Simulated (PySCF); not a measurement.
# Simulated characterisation data

No relativistic terms, gas phase, rapidly exchanging positions averaged, one conformer. Coordinates at the GFN2-xTB level; NMR shieldings at PBE0/pcSseg-1/GIAO; B3LYP/pcJ-1 coupling constants (spin–dipole term left out of most H,H and C,H couplings); PySCF 2.14.0 with density-fitted response routines.

Shifts are taken against calculated references (same method and geometry level): ¹H and ¹³C vs TMS. Multiplet labels drop J under 1 Hz and among equivalent protons, and merge close values. Unscaled 3J(H,H) run several per cent high. Splittings of carbon signals by F and P are missing where no couplings were computed. Where no couplings were computed, multiplicities follow the n + 1 count of equivalent neighbours, and m marks all less simple cases (inequivalent or close neighbours, rings, F or P nearby). Shifts are as computed. Against solution values, carbons near 30 ppm lie about +3 ppm off and those near 130 ppm about +5 ppm. Of 1211 compounds with measured shifts, 218 miss one by over three times the rms of a fit or turn the order of signals round; such compounds aren't used in these exercises. OH and NH positions are gas-phase values without hydrogen bonding to other molecules.

Compound 1 (C8H15P). ¹H NMR (600 MHz, computed): δ 1.97 (m, 2H), 1.83 (m, 2H), 1.69 (m, 2H), 1.64 (m, 2H), 1.60 (m, 2H), 1.44 (m, 2H), 1.38 (m, 1H), -0.10 (m, 2H). ¹³C{¹H} NMR (computed): δ 45.9 (CH), 36.0 (CH2), 32.7 (CH2), 26.1 (CH2), 1.5 (CH2). Structure: SMILES C=[P@]12CCC[C@H]1CCC2.

Compound 2 (C3H5N3). ¹H NMR (600 MHz, computed): δ 10.77 (br s, 1H), 7.51 (q, J = 1.1 Hz, 1H), 2.53 (d, J = 1.1 Hz, 3H). ¹³C{¹H} NMR (computed): δ 137.9 (C), 135.1 (CH), 10.1 (CH3). Structure: `Cc1cnn[nH]1`.

Wall time of the runs: B3LYP/pcJ-1 indirect spin-spin coupling (11 atoms), 17 s; PBE0/pcSseg-1 NMR shielding (2 runs, 11 to 24 atoms), 9.7 to 61 s each. They ran on one thread of AMD EPYC 9R14 or Arm Neoverse V1. Each time covers all that its run computed. The hosts were shared, so the times are rough.
